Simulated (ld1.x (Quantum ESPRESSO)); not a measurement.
# Scattering properties, TM potential for Zn (Z = 30)

```json
{
 "Element": "Zn (Z = 30)",
 "Generator": "ld1.x (Quantum ESPRESSO) 7.5",
 "Type": "norm-conserving Troullier–Martins (Kleinman–Bylander form)",
 "Functional": "LDA (PZ)",
 "Relativity": "scalar-relativistic",
 "Frozen core": "[Ar]",
 "Valence charge": "12",
 "Reference configuration": "3d10 4s0 4p0 (charge +2)",
 "Partial waves": "4s (bound, empty): rc 1.60 bohr; 4p (bound, empty): rc 2.30 bohr; 3d (bound): rc 1.35 bohr",
 "Local potential": "the d channel",
 "Core correction": "Bessel-smoothed model core inside 0.95 bohr"
}
```

The phase is arctan(r·u′/u) with u = r·R(r), unwrapped; energies in Ry, scanned from -4 to 5 Ry. A pole is an energy at which the radial function vanishes at the test radius. The pseudo phase is shifted by a multiple of π to meet the all-electron one at the reference energy, and phase errors are pseudo minus all-electron; the curves can meet again beyond the range given. Levels narrower than the energy grid can be missing from the lists of poles.

| channel | radius (bohr) | reference energy (Ry) | poles, all-electron | poles, pseudo | unbroken range about the reference energy with phases within 0.05 rad | phase error 1 Ry above the reference energy (rad) |
| --- | --- | --- | --- | --- | --- | --- |
| s | 2.50 | -1.71 | -0.35 | -0.39, 4.31 | below 1.2 | -0.004 |
| p | 2.50 | -1.15 | 0.77 | 0.73 | below 2.8 | -0.003 |
| d | 2.50 | -2.29 | -2.23, 2.81 | -2.23, 3.21 | below -0.3 | +0.006 |

Note: ghost states, extra bound levels that the all-electron valence spectrum of the same l lacks: s at -282.5 eV, p at -113.9 eV. A true bound ghost makes a file unfit for plane-wave use.

Phases in the d channel:

| E (Ry) | all-electron | pseudo |
| --- | --- | --- |
| -4.00 | 1.338 | 1.338 |
| -3.52 | 1.313 | 1.314 |
| -3.04 | 1.273 | 1.274 |
| -2.56 | 1.137 | 1.139 |
| -2.08 | -1.749 | -1.748 |
| -1.60 | -1.885 | -1.882 |
| -1.12 | -1.987 | -1.979 |
| -0.64 | -2.150 | -2.128 |
| -0.16 | -2.516 | -2.445 |
| 0.32 | -3.391 | -3.205 |
| 0.80 | -4.136 | -4.016 |
| 1.28 | -4.428 | -4.363 |
| 1.76 | -4.565 | -4.519 |
| 2.24 | -4.646 | -4.608 |
| 2.72 | -4.703 | -4.667 |
| 3.20 | -4.749 | -4.711 |
| 3.68 | -4.793 | -4.749 |
| 4.16 | -4.839 | -4.785 |
| 4.64 | -4.896 | -4.821 |

Time and hardware: the calculation behind this took 2.2 s of wall time on one thread (processor not recorded).
